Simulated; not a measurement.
Species: adamantane-like cage (HSi)3(isopropylSi)O6 (charge 0, multiplicity 1).

Calculation: the program with B3LYP-D3(BJ)/def2-SVP. No frequencies were computed at this level.

Input:
```yaml
crystal:
  periodic: [false, false, false]
  atoms:
    - { symbol: Si, position_ang: [0.154242, -0.166703, 0.092689] }
    - { symbol: Si, position_ang: [0.162179, -1.973765, -2.017306] }
    - { symbol: Si, position_ang: [-1.893867, -0.12963, -1.786652] }
    - { symbol: Si, position_ang: [-1.706481, -2.22795, 0.014228] }
    - { symbol: O, position_ang: [1.022335, -1.026853, -1.0043] }
    - { symbol: O, position_ang: [-0.919429, 0.713993, -0.783223] }
    - { symbol: O, position_ang: [-0.743116, -1.268013, 0.916146] }
    - { symbol: O, position_ang: [-2.664178, -1.224717, -0.850228] }
    - { symbol: O, position_ang: [-0.726341, -2.962359, -1.067109] }
    - { symbol: O, position_ang: [-0.902975, -0.984901, -2.764494] }
    - { symbol: H, position_ang: [0.9908, -2.68757, -2.935266] }
    - { symbol: H, position_ang: [-2.79183, 0.713863, -2.508883] }
    - { symbol: H, position_ang: [-2.451554, -3.153434, 0.806173] }
    - { symbol: C, position_ang: [1.223479, 0.891327, 1.205335] }
    - { symbol: C, position_ang: [1.953784, 1.954831, 0.394035] }
    - { symbol: C, position_ang: [0.387006, 1.533993, 2.305081] }
    - { symbol: H, position_ang: [1.970811, 0.25088, 1.676571] }
    - { symbol: H, position_ang: [2.590965, 2.556512, 1.04089] }
    - { symbol: H, position_ang: [1.237357, 2.611086, -0.092575] }
    - { symbol: H, position_ang: [2.571285, 1.493212, -0.371093] }
    - { symbol: H, position_ang: [-0.36623, 2.185428, 1.870181] }
    - { symbol: H, position_ang: [-0.116159, 0.773022, 2.894432] }
    - { symbol: H, position_ang: [1.017716, 2.127748, 2.965469] }
basis:
  gaussian: { orbitals: def2-svp }
hamiltonian:
  xc: b3lyp
  dispersion: d3bj
relax:
  max_steps: 150
```

Output:

```
Functional definition: B3LYP
2541 factors; integrals over basis functions are off by at most 3.3e-4 eV
mean field evaluation 1: about -47033.6986 eV, gradient 1.2e2 eV
mean field evaluation 2: about -47006.5376 eV, gradient 1.7e2 eV
mean field evaluation 4: about -47061.2175 eV, gradient 5.0e0 eV
mean field evaluation 8: about -47061.2762 eV, gradient 7.8e-2 eV
mean field evaluation 16: about -47061.2762 eV, gradient 7.4e-5 eV
mean field -47061.27624357 eV, -1729.4700026723 hartree, gradient 7.4e-5 eV, S^2 0.000000; 0 other end points of the search recorded, 0 dependent functions left out
reference -47061.27659972 eV, -1729.4700157607 hartree; 66, 66 occupied and 182, 182 virtual orbitals, 2541 factors
relax step   1: F+E_penalty+E_count = -47062.92216458 eV  Δ(F+E_penalty+E_count) = +0.000e0 eV  max|allowed force component| = 1.795e0 eV/Å  Δτ_max = 0.0000 Å  (27 SCF iters, accepted)
these checks for a lower state are left out or cut short: starts, cluster_reference, orbital_swaps, neighbouring_geometries, increment
2541 factors; integrals over basis functions are off by at most 3.3e-4 eV
mean field -47061.68958015 eV, -1729.4851925117 hartree, gradient 8.2e-6 eV, S^2 0.000000; 0 other end points of the search recorded, 0 dependent functions left out
reference -47061.68993962 eV, -1729.4852057218 hartree; 66, 66 occupied and 182, 182 virtual orbitals, 2541 factors
relax step   2: F+E_penalty+E_count = -47063.31548898 eV  Δ(F+E_penalty+E_count) = -3.933e-1 eV  max|allowed force component| = 8.781e-1 eV/Å  Δτ_max = 0.0567 Å  (30 SCF iters, accepted)
these checks for a lower state are left out or cut short: starts, cluster_reference, orbital_swaps, neighbouring_geometries, increment
2541 factors; integrals over basis functions are off by at most 3.4e-4 eV
mean field -47061.82202682 eV, -1729.4900598369 hartree, gradient 8.2e-6 eV, S^2 0.000000; 0 other end points of the search recorded, 0 dependent functions left out
reference -47061.82238864 eV, -1729.4900731337 hartree; 66, 66 occupied and 182, 182 virtual orbitals, 2541 factors
relax step   3: F+E_penalty+E_count = -47063.42937697 eV  Δ(F+E_penalty+E_count) = -1.139e-1 eV  max|allowed force component| = 1.252e-1 eV/Å  Δτ_max = 0.0468 Å  (30 SCF iters, accepted)
these checks for a lower state are left out or cut short: starts, cluster_reference, orbital_swaps, neighbouring_geometries, increment
2541 factors; integrals over basis functions are off by at most 3.4e-4 eV
mean field evaluation 32: about -47061.8172 eV, gradient 3.8e-3 eV
mean field -47061.82486563 eV, -1729.4901641612 hartree, gradient 7.8e-6 eV, S^2 0.000000; 0 other end points of the search recorded, 0 dependent functions left out
reference -47061.82522758 eV, -1729.4901774628 hartree; 66, 66 occupied and 182, 182 virtual orbitals, 2541 factors
relax step   4: F+E_penalty+E_count = -47063.43231854 eV  Δ(F+E_penalty+E_count) = -2.942e-3 eV  max|allowed force component| = 3.032e-2 eV/Å  Δτ_max = 0.0237 Å  (30 SCF iters, accepted)
these checks for a lower state are left out or cut short: starts, cluster_reference, orbital_swaps, neighbouring_geometries, increment
2541 factors; integrals over basis functions are off by at most 3.4e-4 eV
mean field -47061.82502896 eV, -1729.4901701637 hartree, gradient 7.8e-6 eV, S^2 0.000000; 0 other end points of the search recorded, 0 dependent functions left out
reference -47061.82539091 eV, -1729.4901834651 hartree; 66, 66 occupied and 182, 182 virtual orbitals, 2541 factors
relax step   5: F+E_penalty+E_count = -47063.43260341 eV  Δ(F+E_penalty+E_count) = -2.849e-4 eV  max|allowed force component| = 8.560e-3 eV/Å  Δτ_max = 0.0181 Å  (30 SCF iters, accepted)
these checks for a lower state are left out or cut short: starts, cluster_reference, orbital_swaps, neighbouring_geometries, increment
2541 factors; integrals over basis functions are off by at most 3.4e-4 eV
mean field -47061.82517293 eV, -1729.4901754543 hartree, gradient 7.6e-6 eV, S^2 0.000000; 0 other end points of the search recorded, 0 dependent functions left out
reference -47061.82553489 eV, -1729.4901887561 hartree; 66, 66 occupied and 182, 182 virtual orbitals, 2541 factors
relax step   6: F+E_penalty+E_count = -47063.43288094 eV  Δ(F+E_penalty+E_count) = -2.775e-4 eV  max|allowed force component| = 2.012e-2 eV/Å  Δτ_max = 0.0360 Å  (29 SCF iters, accepted)
these checks for a lower state are left out or cut short: starts, cluster_reference, orbital_swaps, neighbouring_geometries, increment
2541 factors; integrals over basis functions are off by at most 3.4e-4 eV
mean field -47061.82533646 eV, -1729.4901814641 hartree, gradient 7.2e-6 eV, S^2 0.000000; 0 other end points of the search recorded, 0 dependent functions left out
reference -47061.82569843 eV, -1729.4901947661 hartree; 66, 66 occupied and 182, 182 virtual orbitals, 2541 factors
relax step   7: F+E_penalty+E_count = -47063.43303092 eV  Δ(F+E_penalty+E_count) = -1.500e-4 eV  max|allowed force component| = 2.192e-2 eV/Å  Δτ_max = 0.0293 Å  (29 SCF iters, accepted)
these checks for a lower state are left out or cut short: starts, cluster_reference, orbital_swaps, neighbouring_geometries, increment
2541 factors; integrals over basis functions are off by at most 3.4e-4 eV
mean field evaluation 64: about -47061.8254 eV, gradient 7.0e-6 eV
mean field -47061.82543233 eV, -1729.4901849872 hartree, gradient 7.0e-6 eV, S^2 0.000000; 0 other end points of the search recorded, 0 dependent functions left out
reference -47061.82579429 eV, -1729.4901982888 hartree; 66, 66 occupied and 182, 182 virtual orbitals, 2541 factors
relax step   8: F+E_penalty+E_count = -47063.43310681 eV  Δ(F+E_penalty+E_count) = -7.589e-5 eV  max|allowed force component| = 1.270e-2 eV/Å  Δτ_max = 0.0219 Å  (30 SCF iters, accepted)
these checks for a lower state are left out or cut short: starts, cluster_reference, orbital_swaps, neighbouring_geometries, increment
2541 factors; integrals over basis functions are off by at most 3.4e-4 eV
mean field -47061.82543774 eV, -1729.4901851861 hartree, gradient 2.1e-5 eV, S^2 0.000000; 0 other end points of the search recorded, 0 dependent functions left out
reference -47061.82579969 eV, -1729.4901984873 hartree; 66, 66 occupied and 182, 182 virtual orbitals, 2541 factors
relax step   9: F+E_penalty+E_count = -47063.43312447 eV  Δ(F+E_penalty+E_count) = -1.766e-5 eV  max|allowed force component| = 4.854e-3 eV/Å  Δτ_max = 0.0083 Å  (23 SCF iters, accepted)
2541 factors; integrals over basis functions are off by at most 3.4e-4 eV
mean field -47061.82543774 eV, -1729.4901851861 hartree, gradient 2.1e-5 eV, S^2 0.000000; 1 other end points of the search recorded, 0 dependent functions left out
reference -47061.82579969 eV, -1729.4901984873 hartree; 66, 66 occupied and 182, 182 virtual orbitals, 2541 factors
Total energy: -47063.43348641 eV, -1729.5492798847 hartree
Atom 0 at     0.179115    -0.145156     0.136400 Å, force    -0.001514    -0.000356    -0.001572 eV/Å
Atom 1 at     0.185276    -1.964142    -2.084682 Å, force    -0.000077    -0.000536    -0.000034 eV/Å
Atom 2 at    -1.966757    -0.110067    -1.773109 Å, force    -0.000648    -0.000989    -0.000738 eV/Å
Atom 3 at    -1.703883    -2.309693     0.032058 Å, force     0.000021    -0.000379    -0.000053 eV/Å
Atom 4 at     1.048828    -0.994974    -1.028966 Å, force    -0.000206     0.000165     0.000296 eV/Å
Atom 5 at    -0.961981     0.735905    -0.738239 Å, force     0.000694    -0.000437     0.000511 eV/Å
Atom 6 at    -0.716285    -1.317765     0.948717 Å, force     0.000321     0.000051    -0.000052 eV/Å
Atom 7 at    -2.709580    -1.277191    -0.824902 Å, force     0.000617     0.000417    -0.000310 eV/Å
Atom 8 at    -0.699832    -3.007979    -1.115427 Å, force    -0.000255     0.000828    -0.000128 eV/Å
Atom 9 at    -0.945631    -0.954538    -2.801327 Å, force    -0.000237     0.000216     0.000736 eV/Å
Atom 10 at     1.031449    -2.660646    -3.056283 Å, force    -0.000387     0.000313     0.000451 eV/Å
Atom 11 at    -2.920697     0.743323    -2.485185 Å, force     0.000404    -0.000290     0.000315 eV/Å
Atom 12 at    -2.437016    -3.295067     0.829989 Å, force     0.000323     0.000452    -0.000355 eV/Å
Atom 13 at     1.218222     0.914878     1.236523 Å, force     0.002511     0.004854     0.002689 eV/Å
Atom 14 at     2.036125     1.915210     0.402486 Å, force    -0.003541    -0.003699     0.001407 eV/Å
Atom 15 at     0.345649     1.606145     2.297633 Å, force     0.000526    -0.002333    -0.004441 eV/Å
Atom 16 at     1.913703     0.220713     1.743721 Å, force    -0.001270     0.001128    -0.001173 eV/Å
Atom 17 at     2.684218     2.524827     1.053357 Å, force     0.000129     0.000421     0.000035 eV/Å
Atom 18 at     1.374124     2.602988    -0.148306 Å, force     0.001285    -0.001076     0.000879 eV/Å
Atom 19 at     2.676447     1.404649    -0.333322 Å, force    -0.001168     0.000882     0.001268 eV/Å
Atom 20 at    -0.387355     2.280865     1.826313 Å, force     0.001351    -0.001225     0.001290 eV/Å
Atom 21 at    -0.211971     0.876579     2.905006 Å, force     0.001118     0.001329    -0.001196 eV/Å
Atom 22 at     0.967632     2.211138     2.977646 Å, force     0.000004     0.000268     0.000176 eV/Å
Dipole moment:     0.141039     0.148306     0.150061 e Å
```

Cost: roughly 5 core-minutes.
